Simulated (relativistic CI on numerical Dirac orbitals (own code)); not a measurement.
**Forbidden transitions in Th XII**

Method of calculation: Dirac-Coulomb-Breit CI, KLI orbitals optimised for each configuration, model QED (radiative potential, 1s self-energy scaled to tabulated hydrogen-like ionisation energies), unscaled Slater integrals (own radial code, finite nucleus).

CI space (outside the closed core [Kr] 4d10 4f14 5s2): 5p⁶5d¹⁰6s, 5p⁶5d¹⁰6p, 5p⁶5d¹⁰6d, 5p⁶5d¹⁰5f, 5p⁶5d⁹6s², 5p⁶5d⁹6s5f, 5p⁶5d¹⁰6f, 5p⁶5d¹⁰6g, 5p⁶5d¹⁰7s, 5p⁶5d⁹6s6p, 5p⁶5d¹⁰7p, 5p⁶5d⁹6s5g, 5p⁶5d¹⁰5g, 5p⁶5d¹⁰7d, 5p⁶5d¹⁰8s, 5p⁶5d⁹6s6d, 5p⁵5d¹⁰6s5f, 5p⁶5d¹⁰8p, 5p⁶5d¹⁰9s, 5p⁶5d⁹6s7s. Double excitations out of closed p, d and f shells are left out; levels of such configurations are missing from the list, as are those of other unlisted configurations, and high levels can miss mixing partners.

| λ vac (Å) | Lower | Upper | Type | A (s⁻¹) | log gf |
| --- | --- | --- | --- | --- | --- |
| 187.96 | 5p⁶5d¹⁰5f ²F°7/2 [5] | 5p⁶5d⁹6s5f ²G°9/2 [73] | E2 | 8.85e+05 | -4.33 |
| 188.43 | 5p⁶5d¹⁰5f ²F°5/2 [4] | 5p⁶5d⁹6s5f ²H°9/2 [71] | E2 | 8.53e+04 | -5.34 |
| 188.68 | 5p⁶5d¹⁰5f ²F°5/2 [4] | 5p⁶5d⁹6s5f ⁴G°7/2 [70] | E2 | 1.68e+05 | -5.14 |
| 190.52 | 5p⁶5d¹⁰5f ²F°7/2 [5] | 5p⁶5d⁹6s5f ²H°9/2 [71] | E2 | 3.09e+03 | -6.77 |
| 190.78 | 5p⁶5d¹⁰5f ²F°7/2 [5] | 5p⁶5d⁹6s5f ⁴G°7/2 [70] | E2 | 9.92e+04 | -5.36 |
| 192.80 | 5p⁶5d¹⁰5f ²F°7/2 [5] | 5p⁶5d⁹6s5f ²H°11/2 [68] | E2 | 6.07e+05 | -4.39 |
| 193.89 | 5p⁶5d¹⁰5f ²F°5/2 [4] | 5p⁶5d⁹6s5f ⁴H°9/2 [63] | E2 | 4.94e+05 | -4.56 |
| 195.94 | 5p⁶5d¹⁰5f ²F°5/2 [4] | 5p⁶5d⁹6s5f ⁴H°7/2 [58] | E2 | 1.98e+05 | -5.04 |
| 204.06 | 5p⁶5d¹⁰5f ²F°5/2 [4] | 5p⁶5d⁹6s5f ²G°9/2 [55] | E2 | 3.53e+04 | -5.66 |
| 206.52 | 5p⁶5d¹⁰5f ²F°7/2 [5] | 5p⁶5d⁹6s5f ²G°9/2 [55] | E2 | 2.71e+05 | -4.76 |
| 210.39 | 5p⁶5d¹⁰5f ²F°5/2 [4] | 5p⁶5d⁹6s5f ²G°9/2 [45] | E2 | 1.08e+05 | -5.14 |
| 212.28 | 5p⁶5d¹⁰5f ²F°7/2 [5] | 5p⁶5d⁹6s5f ⁴G°11/2 [46] | E2 | 9.92e+04 | -5.09 |
| 213.01 | 5p⁶5d¹⁰5f ²F°7/2 [5] | 5p⁶5d⁹6s5f ²G°9/2 [45] | E2 | 1.72e+05 | -4.93 |
| 213.56 | 5p⁶5d¹⁰5f ²F°5/2 [4] | 5p⁶5d⁹6s5f ⁴F°9/2 [39] | E2 | 6.42e+04 | -5.36 |
| 214.85 | 5p⁶5d¹⁰5f ²F°7/2 [5] | 5p⁶5d⁹6s5f ²H°11/2 [42] | E2 | 3.00e+05 | -4.60 |
| 216.26 | 5p⁶5d¹⁰5f ²F°7/2 [5] | 5p⁶5d⁹6s5f ⁴F°9/2 [39] | E2 | 2.43e+03 | -6.77 |
| 217.96 | 5p⁶5d¹⁰5f ²F°5/2 [4] | 5p⁶5d⁹6s5f ⁴H°9/2 [32] | E2 | 2.64e+05 | -4.73 |
| 222.67 | 5p⁶5d¹⁰5f ²F°7/2 [5] | 5p⁶5d⁹6s5f ⁴H°11/2 [31] | E2 | 6.39e+04 | -5.24 |
| 332.14 | 5p⁶5d¹⁰6s ²S1/2 [1] | 5p⁶5d¹⁰5f ²F°7/2 [5] | E3 | 8.30e-01 | -9.96 |
| 733.80 | 5p⁶5d¹⁰6p ²P°1/2 [2] | 5p⁶5d¹⁰5f ²F°5/2 [4] | E2 | 3.27e+03 | -5.80 |
| 817.20 | 5p⁶5d⁹6s6p ⁴F°7/2 [12] | 5p⁶5d⁹6s5f ⁴H°11/2 [31] | E2 | 1.57e+03 | -5.72 |
| 1035.3 | 5p⁶5d⁹6s6p ⁴P°5/2 [10] | 5p⁶5d⁹6s6p ⁴F°9/2 [20] | E2 | 8.50e+02 | -5.86 |
| 1242.1 | 5p⁶5d⁹6s6p ⁴F°7/2 [12] | 5p⁶5d⁹6s6p ⁴F°9/2 [20] | E2 | 1.73e+02 | -6.40 |
| 1242.1 | 5p⁶5d⁹6s6p ⁴F°7/2 [12] | 5p⁶5d⁹6s6p ⁴F°9/2 [20] | M1 | 6.30e+03 | -4.84 |
| 1682.9 | 5p⁶5d⁹6s5f ²H°11/2 [42] | 5p⁶5d⁹6s5f ²H°9/2 [71] | M1 | 2.01e+03 | -5.07 |
| 17119.0 | 5p⁶5d¹⁰5f ²F°5/2 [4] | 5p⁶5d¹⁰5f ²F°7/2 [5] | M1 | 2.30e+00 | -6.09 |

Terms are leading LS components. Brackets give the number of a level in order of energy, since labels repeat. The list gives strong lines, with weight on those to low levels, among the lowest 168 of 192 levels, so that lines to higher ones, which can be the strongest, are missing. Levels whose partners in the same complex of configurations lie outside the list can be far off, and so can their lines. Rates are taken at the computed energies, electric ones in the length gauge.

At this charge transitions that keep the count of f electrons are usually good to a few per cent. Levels and lines within the n = 5 or 6 shells can be off by up to 10 % or somewhat more, and those that change n by about 2 %, since core polarisation is missing. Levels that differ in their count of f electrons can be misplaced by several ten thousand cm⁻¹, since the correlation energy of f electrons is missing or only estimated; rates across such gaps can be off by orders of magnitude.

**Question.** From the table, what is the radiative lifetime of 5p⁶5d⁹6s5f ²H°9/2?

**Answer.** The listed rates from this level add up to about 9.04e+04 s⁻¹, 98 % of its decay; with all channels τ = 1.09e-05 s.

LS names give the leading component of a level, which can be under half, so a name can repeat, a term be missing and a line seem to break the LS rules.

Time and hardware: the calculation behind this took 1.5 s of wall time on one thread of Intel Xeon 6975P-C (Granite Rapids). The host was shared with other jobs.
